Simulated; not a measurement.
Reaction (ligand exchange at a B–N bond): `CNB[SiH2]C` + HCl → `C[SiH2]BCl` + CH₃NH₂

Isolated molecules relaxed with PBE0-D4/def2-TZVP; ΔE leaves out vibrations. CBS: MP2 limit from def2 TZ/QZ plus the TZ coupled-cluster correction, frozen cores. This one scheme is used for every species. Functionals use def2-TZVPP. Each species was taken in one conformer, which may not be the lowest.

(1) Is it downhill or uphill in electronic energy at CCSD(T)/CBS, and by how much? (Best estimate.)

(2) What do these levels give: LDA (SPW92), CAM-B3LYP-D4, MP2/def2-SVP, MP2/def2-TZVPP, SCS-MP2/def2-TZVPP, CCSD/def2-TZVPP? (An estimate is asked.)

Largest T1 diagnostic among the species: 0.013.

## Answers

(1) The calculation gave: Uphill: ΔE = +61.8 kJ/mol.

(2) The program gave: LDA (SPW92) 76.8, CAM-B3LYP-D4 66.6, MP2/def2-SVP 70.9, MP2/def2-TZVPP 63.1, SCS-MP2/def2-TZVPP 61.4, CCSD/def2-TZVPP 62.3 kJ/mol.

In def2-TZVPP, CCSD(T) changes the Hartree–Fock value by +15.9 kJ/mol (the triples alone add +1.7 kJ/mol) and MP2 changes it by +15.1 kJ/mol. Leaving LDA and LC-ωPBE aside and taking each functional with its dispersion term where it has one, the values, not all of them listed here, spread over 8.2 kJ/mol, from B97M-V to CAM-B3LYP-D4. LDA lies +15.8 kJ/mol from PBE without D4. At CCSD(T), def2-SVP lies +9.0 kJ/mol from the extrapolated value and def2-TZVPP +2.2 kJ/mol.

Wall-clock times of runs on species here (2 to 15 atoms): CCSD(T)/def2-SVP single point (4 runs), 0.1 to 6 s each; LC-wPBE/def2-TZVPP single point (2 runs), 2.2 to 2.8 s each; B97M-V/def2-TZVPP single point (4 runs), 0.7 to 6.5 s each; PBE0-D4/def2-TZVP vibrational analysis (4 runs), 1.5 s to 2.9 min each. They ran on 2 to 4 threads of Intel Xeon Platinum 8581C (where recorded). Some hosts were shared, and the program was a development build.
